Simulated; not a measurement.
Values are calculated unless marked as measured or tabulated.
Neutral californium inside a hard spherical wall (all orbitals vanish at R), configuration held at [Rn] 5f10 7s2 and not refilled when levels cross. Code: a radial shooting solver on a logarithmic mesh with Libxc functionals. Model: scalar-relativistic Kohn-Sham, PBE, spin-polarised, spherical densities, finite nucleus; open shells are filled with parallel spins first (spin-orbit coupling, left out, can overturn this in heavy ions); Fermi nuclear charge, rms radius 5.84 fm (estimated from 0.836 A^(1/3) + 0.57 fm). Eigenvalues in eV for spin up, with the zero of energy where the potential of the charges vanishes at infinity; a dash marks a level that is unbound or too diffuse for the functional's potential to be trusted. A positive occupied level is held by the wall or, in an anion where self-interaction has pushed it up, behind a barrier. The pressure on the wall is -dE/dV.

| R (bohr) | E (hartree) | kinetic (hartree) | e(6s) | e(6p) | e(5f) | e(7s) | e(6d, empty) | e(7p, empty) | pressure (GPa) |
|---|---|---|---|---|---|---|---|---|---|
| free | -32913.0336 | 39784.303 | -57.011 | -24.823 | -5.060 | -4.054 | -0.917 | -0.897 | 0 |
| 20 | -32913.0336 | 39784.303 | -57.011 | -24.823 | -5.060 | -4.054 | -0.917 | -0.895 | < 0.0001 |
| 8 | -32913.0199 | 39784.411 | -56.465 | -24.284 | -4.523 | -3.556 | -0.303 | 0.490 | 0.484 |
| 7 | -32912.9976 | 39784.544 | -55.952 | -23.785 | -4.018 | -2.986 | 0.266 | 1.686 | 1.66 |
| 6 | -32912.9382 | 39784.849 | -55.029 | -22.903 | -3.103 | -1.741 | 1.348 | 4.094 | 6.13 |
| 4 | -32912.1825 | 39788.227 | -49.509 | -17.805 | 2.616 | 9.525 | 8.775 | 22.805 | 159 |
| 3.5 | -32911.3492 | 39791.897 | -45.590 | -14.034 | 6.921 | 19.536 | 14.538 | 37.612 | 468 |
| 3 | -32909.3541 | 39800.401 | -38.482 | -6.587 | 15.011 | 40.072 | 25.764 | 65.727 | 1600 |
| 2.5 | -32903.9559 | 39821.898 | -24.236 | 10.112 | 31.192 | 86.094 | 50.263 | 124.08 | 6600 |
| 2 | -32886.9394 | 39884.159 | 10.574 | 54.546 | 66.500 | 200.90 | 112.46 | 260.64 | 35100 |

Cost: 10 timed runs behind this took 0.32 to 0.42 s of wall time each (median 0.36 s), on one thread (processor not recorded).
